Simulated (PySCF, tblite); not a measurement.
Isomers of CH8ClO2Si3 (doublet state). Calculated harmonic vibrations of the isolated species, GFN2-xTB (tblite), most abundant isotopes, no scaling. This tight-binding method is rough: wavenumbers can miss measured ones by several per cent, in bad cases by 10 to 20. Modes of hydrogen on silicon can be 10 to 20 % off. One conformer each. Open shells enter through the occupations alone, without spin polarisation, and single modes of such species can be off by tens of per cent.

Electronic energies: B3LYP/pcH-1 single points on the GFN2-xTB geometries (PySCF, gas phase).

```csv
SMILES,"electronic energy, lowest = 0 (kcal/mol)"
[SiH3]O[SiH]OC[SiH2]Cl,5.0
[SiH3]OC[SiH2]O[SiH]Cl,6.5
[SiH3][CH]O[SiH2]O[SiH2]Cl,0.0
[SiH2]O[SiH2]OC[SiH2]Cl,1.3
[SiH3]O[CH][SiH2]O[SiH2]Cl,7.0
[SiH3]CO[SiH]O[SiH2]Cl,1.3
[SiH3]OC[SiH]O[SiH2]Cl,5.0
```

Question: How do GFN2-xTB zero-point energies change the relative energies?

Answer: 
```json
{"SMILES": "[SiH3][CH]O[SiH2]O[SiH2]Cl", "ZPE (kcal/mol)": "51.2", "of it from modes above 1550 cm⁻¹": "27.1", "electronic (kcal/mol)": "0.0", "with ZPE, lowest = 0 (kcal/mol)": "0.0", "lowest mode (cm⁻¹)": "13", "rings": "0"}
{"SMILES": "[SiH2]O[SiH2]OC[SiH2]Cl", "ZPE (kcal/mol)": "53.4", "of it from modes above 1550 cm⁻¹": "28.0", "electronic (kcal/mol)": "1.3", "with ZPE, lowest = 0 (kcal/mol)": "3.5", "lowest mode (cm⁻¹)": "17", "rings": "0"}
{"SMILES": "[SiH3]CO[SiH]O[SiH2]Cl", "ZPE (kcal/mol)": "53.7", "of it from modes above 1550 cm⁻¹": "28.0", "electronic (kcal/mol)": "1.3", "with ZPE, lowest = 0 (kcal/mol)": "3.8", "lowest mode (cm⁻¹)": "6i", "rings": "0"}
{"SMILES": "[SiH3]OC[SiH]O[SiH2]Cl", "ZPE (kcal/mol)": "53.9", "of it from modes above 1550 cm⁻¹": "27.9", "electronic (kcal/mol)": "5.0", "with ZPE, lowest = 0 (kcal/mol)": "7.7", "lowest mode (cm⁻¹)": "33", "rings": "0"}
{"SMILES": "[SiH3]O[SiH]OC[SiH2]Cl", "ZPE (kcal/mol)": "53.4", "of it from modes above 1550 cm⁻¹": "27.8", "electronic (kcal/mol)": "5.0", "with ZPE, lowest = 0 (kcal/mol)": "7.2", "lowest mode (cm⁻¹)": "25", "rings": "0"}
{"SMILES": "[SiH3]OC[SiH2]O[SiH]Cl", "ZPE (kcal/mol)": "53.7", "of it from modes above 1550 cm⁻¹": "27.8", "electronic (kcal/mol)": "6.5", "with ZPE, lowest = 0 (kcal/mol)": "9.0", "lowest mode (cm⁻¹)": "2", "rings": "0"}
{"SMILES": "[SiH3]O[CH][SiH2]O[SiH2]Cl", "ZPE (kcal/mol)": "51.1", "of it from modes above 1550 cm⁻¹": "27.0", "electronic (kcal/mol)": "7.0", "with ZPE, lowest = 0 (kcal/mol)": "7.0", "lowest mode (cm⁻¹)": "3", "rings": "0"}
```

The zero-point energies span 2.8 kcal/mol, from `[SiH3]O[CH][SiH2]O[SiH2]Cl` to `[SiH3]OC[SiH]O[SiH2]Cl`. Slightly imaginary modes are left out of the zero-point energy: `[SiH3]CO[SiH]O[SiH2]Cl` 6.0i cm⁻¹. The lowest isomer stays, but the order above it changes.

Question: And how do the electronic energies of GFN2-xTB itself compare?

Answer: `[SiH3][CH]O[SiH2]O[SiH2]Cl` 1.4; `[SiH2]O[SiH2]OC[SiH2]Cl` 6.6; `[SiH3]CO[SiH]O[SiH2]Cl` 8.1; `[SiH3]OC[SiH]O[SiH2]Cl` 4.4; `[SiH3]O[SiH]OC[SiH2]Cl` 7.3; `[SiH3]OC[SiH2]O[SiH]Cl` 5.7; `[SiH3]O[CH][SiH2]O[SiH2]Cl` 0.0 kcal/mol, lowest = 0. Against the energies above, taken from the same isomer `[SiH3][CH]O[SiH2]O[SiH2]Cl`, the largest difference is 8.4 kcal/mol.

Wall-clock times with 15 atoms in the input: PySCF (7 runs), 95 s to 4.3 min each. They ran on one thread of various Arm Neoverse and Intel Xeon processors. The hosts were shared with other jobs.
